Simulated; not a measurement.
The same molecule with X = F, Cl, Br. PBE0-D4/def2-TZVP geometries, multiplicity 1. Each molecule was computed in one conformer, which needn't be the lowest.

Scalar relativity is left out up to krypton. Spin–orbit coupling is left out; it splits and shifts lone-pair levels of the heavy atoms by tenths of an eV.

```json
{"X": "F", "molecule": "`CCB(N)F`", "mean X–B bond length / Å": "1.348", "zero-point energy (PBE0-D4/def2-TZVP) / kJ/mol": "262.4", "HOMO energy (PBE0/def2-TZVPP) / eV": "-8.27", "LUMO energy (PBE/def2-TZVPP) / eV": "0.02"}
{"X": "Cl", "molecule": "`CCB(N)Cl`", "mean X–B bond length / Å": "1.787", "zero-point energy (PBE0-D4/def2-TZVP) / kJ/mol": "259.2", "HOMO energy (PBE0/def2-TZVPP) / eV": "-8.21", "LUMO energy (PBE/def2-TZVPP) / eV": "-0.43"}
```

(1) Give the row for X = Br, `CCB(N)Br`. (Best estimate.)

Results:

(1) The calculation gave: 
| X | molecule | mean X–B bond length / Å | zero-point energy (PBE0-D4/def2-TZVP) / kJ/mol | HOMO energy (PBE0/def2-TZVPP) / eV | LUMO energy (PBE/def2-TZVPP) / eV |
| --- | --- | --- | --- | --- | --- |
| Br | `CCB(N)Br` | 1.953 | 257.9 | -7.87 | -0.59 |

From F to Br the mean X–B bond length rises at each step, by 0.605 Å in all; the zero-point energy (PBE0-D4/def2-TZVP) falls at each step, by 4.5 kJ/mol in all; the HOMO energy (PBE0/def2-TZVPP) rises at each step, by 0.40 eV in all; the LUMO energy (PBE/def2-TZVPP) falls at each step, by 0.61 eV in all. Bonds lengthen as the atom grows down the group.

Positive LUMOs are unbound, so they and the gaps depend on the basis.

Wall times of runs on species here (12 atoms): PBE0-D4/def2-TZVPP single point (3 runs), 1.1 to 4.1 s each; PBE0-D4/def2-TZVP relaxation (3 runs), 11 to 35 s each; PBE0-D4/def2-TZVP vibrational analysis (3 runs), 62 s to 2.9 min each. They ran on 4 threads of AMD EPYC 9R45 or Arm Neoverse V2. The hosts were shared with other jobs. The program was a development build.
